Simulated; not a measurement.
Species: Fr LXXIX. Configuration: [He] 2s2 2p5.

Calculated with a radial shooting solver on a logarithmic mesh with Libxc functionals: Dirac Kohn-Sham, PBE, spin-unpolarised, spherical densities, point nucleus; open shells are shared between the two j in proportion to 2j + 1.

Energy parts (eV):
part                      energy
total                 -411166.11
kinetic                518223.79
electron-nucleus      -948009.56
Hartree                 22872.91
exchange-correlation    -4253.25

Orbitals (lengths in bohr, moments of r in powers of bohr; r(max) is where P^2 peaks):
orbital     occ.  eigenvalue (eV)       <r^4>      <r^2>    r(max)  small-component weight
1s1/2          2        -109558.0   2.598e-07  0.0003042  0.008933                1.12e-01
2s1/2          2        -26173.72  0.00003335   0.004362   0.05217                2.71e-02
2p1/2    1.66667        -25642.88  0.00001906   0.003019   0.03763                2.70e-02
2p3/2    3.33333        -22594.67  0.00003236   0.004098   0.04570                2.36e-02

The highest occupied level is 2p3/2 at -22595 eV. For comparison, the ionisation energy in NIST's Atomic Spectra Database is 22730 eV (theoretical). In exact Kohn-Sham theory the highest level is minus the ionisation energy, but local and semilocal functionals leave it too shallow, through self-interaction and a potential that decays too fast; potentials with the right tail come closer. Summed over all electrons, <r^2> = 0.02802 bohr^2, which gives a Langevin (diamagnetic) susceptibility term of -0.0222 x 10^-6 cm^3/mol.

Beside tabulated values, note that spin-unpolarised runs miss the spin-polarisation part of the exchange energy of open shells.

Cost: the calculation behind this needed 0.04 s on one thread (processor not recorded).
